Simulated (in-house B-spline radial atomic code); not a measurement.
Checks on a self-consistent run for Md6+, [Xe] 4f14 5d9 5f9 6s2 6p6 8p1. Level of theory: Dirac-Hartree-Fock, average of configuration, Fermi nucleus of rms radius 5.89206 fm; calculated with a radial B-spline atomic code at the basis-set limit.

| orbital | q | ε (Eh) | <1/r> | <r²> | small-component weight |
| --- | --- | --- | --- | --- | --- |
| 1s1/2 | 2 | -5394.23388 | 146.357 | 0.000198893 | 0.15893 |
| 2s1/2 | 2 | -1056.12229 | 37.8732 | 0.00288004 | 0.038221 |
| 2p1/2 | 2 | -1021.19931 | 37.8882 | 0.00193996 | 0.038462 |
| 2p3/2 | 4 | -794.68225 | 25.4027 | 0.00309206 | 0.031131 |
| 3s1/2 | 2 | -280.82050 | 13.6091 | 0.0187113 | 0.013304 |
| 3p1/2 | 2 | -264.80003 | 13.5233 | 0.0166497 | 0.013282 |
| 3p3/2 | 4 | -210.87699 | 10.2172 | 0.0226335 | 0.011137 |
| 3d3/2 | 4 | -186.20535 | 10.0986 | 0.0168266 | 0.010991 |
| 3d5/2 | 6 | -175.99741 | 9.50224 | 0.0183902 | 0.010486 |
| 4s1/2 | 2 | -80.09014 | 5.8242 | 0.085117 | 0.0049814 |
| 4p1/2 | 2 | -72.59540 | 5.71673 | 0.0839388 | 0.0048848 |
| 4p3/2 | 4 | -57.71994 | 4.61627 | 0.108582 | 0.0041111 |
| 4d3/2 | 4 | -45.95916 | 4.43246 | 0.105806 | 0.0038704 |
| 4d5/2 | 6 | -43.31887 | 4.22239 | 0.113357 | 0.0036825 |
| 5s1/2 | 2 | -22.17708 | 2.63027 | 0.347672 | 0.0017118 |
| 5p1/2 | 2 | -18.95586 | 2.52174 | 0.369452 | 0.0016131 |
| 5p3/2 | 4 | -15.05088 | 2.11299 | 0.473188 | 0.00133 |
| 4f5/2 | 6 | -27.84042 | 3.97886 | 0.101814 | 0.0033219 |
| 4f7/2 | 8 | -27.11211 | 3.90037 | 0.105257 | 0.0032441 |
| 5d3/2 | 3.6 | -10.27983 | 1.90498 | 0.562536 | 0.0011214 |
| 5d5/2 | 5.4 | -9.67947 | 1.82349 | 0.602857 | 0.0010559 |
| 5f5/2 | 3.8571 | -4.28134 | 1.43105 | 0.948236 | 0.00068577 |
| 5f7/2 | 5.1429 | -4.17946 | 1.40095 | 0.985171 | 0.00066231 |
| 6s1/2 | 2 | -6.20294 | 1.1686 | 1.50603 | 0.00048257 |
| 6p1/2 | 2 | -5.02487 | 1.08396 | 1.72607 | 0.00042759 |
| 6p3/2 | 4 | -4.16983 | 0.917248 | 2.24318 | 0.00033179 |
| 8p1/2 | 0.33333 | -1.17053 | 0.295251 | 21.8628 | 5.3587e-05 |
| 8p3/2 | 0.66667 | -1.08855 | 0.271725 | 25.3328 | 4.7471e-05 |

Electron-electron repulsion V_ee = 12245.6141 hartree.

(1) What total energy follows from the eigenvalues?

(2) Does the Dirac virial theorem hold?

(3) What diamagnetic shielding (Lamb formula) and susceptibility (Langevin formula) do the radii give?

Answers

(1) The eigenvalues count the repulsion twice, so E = Σqε - V_ee = -23531.340 - 12245.614 = -35776.954 hartree; the run printed -35776.954.

(2) For a point nucleus E = -2c²Σq·w, with w the small-component weight. Here Σq·w = 0.95094 and c = 137.0360, so the ratio E/(-2c²Σq·w) is 1.001726; the finite nucleus accounts for the departure from 1.

(3) σ = (α²/3)Σq<1/r> = 934.715/(3·137.036²) = 16592 ppm, and χ = -0.79199×10⁻⁶·Σq<r²> = -48.02×10⁻⁶ cm³/mol with Σq<r²> = 60.635 bohr². Both are non-relativistic formulas without the paramagnetism of open shells; for so heavy an element the full relativistic shielding is larger by tens of per cent and can be twice as large.

The run behind this took 2 s on one thread (processor not recorded).
